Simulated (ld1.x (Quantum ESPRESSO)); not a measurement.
Building the PAW potential for tin (LDA (PZ), scalar-relativistic).

ld1.x (Quantum ESPRESSO) 7.5 input, shortened:

```
&input
   title='Sn', zed=50., rel=1, dft='PZ', iswitch=3,
   config='[Kr] 4d10 5s2 5p1 5d-2'
 /
 &inputp
   pseudotype=3, lpaw=.true., tm=.true., lloc=-1, rcloc=1.35,
   nlcc=.false.,
   which_augfun='BESSEL', rmatch_augfun=1.70
 /
6
5S  1  0   2.00   0.00  1.55  1.80  0.0
5S  1  0   0.00  -0.60  1.55  1.80  0.0
5P  2  1   1.00   0.00  1.70  2.05  0.0
5P  2  1   0.00   4.35  1.70  2.05  0.0
5D  3  2  -2.00   0.10  1.90  2.50  0.0
5D  3  2  -2.00   1.85  1.90  2.50  0.0
 &test
   configts(1)='5s2 5p1'
 /
```

All-electron outer shells of the reference configuration (LDA (PZ), scalar-relativistic, ld1.x):

```
shell  level (eV)  outermost node (bohr)  outermost maximum (bohr)
   5s      -18.16                   0.98                      1.97
   5p      -10.53                   1.08                      2.40
```

Q: Is a potential produced?

A: No. ld1.x (Quantum ESPRESSO) 7.5 stopped with "new_paw_hamiltonian: negative rho": the spherical valence density built from the smooth waves and the augmentation charge turned negative at some radius.

Cost: the calculation behind this lasted 0.25 s of wall time on one thread (processor not recorded).
